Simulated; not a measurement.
Kinetic energies: the exact non-interacting value of the Kohn-Sham orbitals and orbital-free approximations, as 100 (|E| - |E exact|)/|E exact|, negative where the magnitude is too small. Species: Ga2+ [Ar] 3d10 4s1; C3+ [He] 2s1; Am2+ [Rn] 5f7; In2+ [Kr] 4d10 5s1; No [Rn] 5f14 7s2. All-electron calculation, non-relativistic Kohn-Sham, exchange-only B88, spin-polarised, spherical densities, point nucleus. Program: a radial shooting solver on a logarithmic mesh with Libxc functionals. Every spin shell is full or empty, so the densities are truly spherical. Functionals are evaluated on that one density, not self-consistently.

| functional | Ga2+ | C3+ | Am2+ | In2+ | No |
|---|---|---|---|---|---|
| exact (hartree) | 1922.56 | 34.7122 | 27695.6 | 5739.38 | 32789.9 |
| Thomas-Fermi | -6.27 | -9.95 | -4.35 | -5.32 | -4.26 |
| von Weizsacker | -51.17 | -5.48 | -66.59 | -58.16 | -67.39 |
| TF + vW/9 | -0.84 | +0.55 | -0.64 | -0.67 | -0.63 |
| TF + vW/5 | +3.50 | +8.95 | +2.33 | +3.05 | +2.26 |
| revAPBEK | +0.24 | +1.14 | +0.19 | +0.31 | +0.18 |
| Perdew 92 | -0.83 | +0.57 | -0.63 | -0.66 | -0.63 |
| Thakkar | -0.54 | +0.57 | -0.81 | -0.56 | -0.84 |
| DePristo-Kress | -0.17 | -0.10 | -0.19 | -0.08 | -0.20 |

Timing: 5 timed runs behind this needed 0.12 to 0.49 s of wall time each (median 0.3 s), on one thread (processor not recorded).
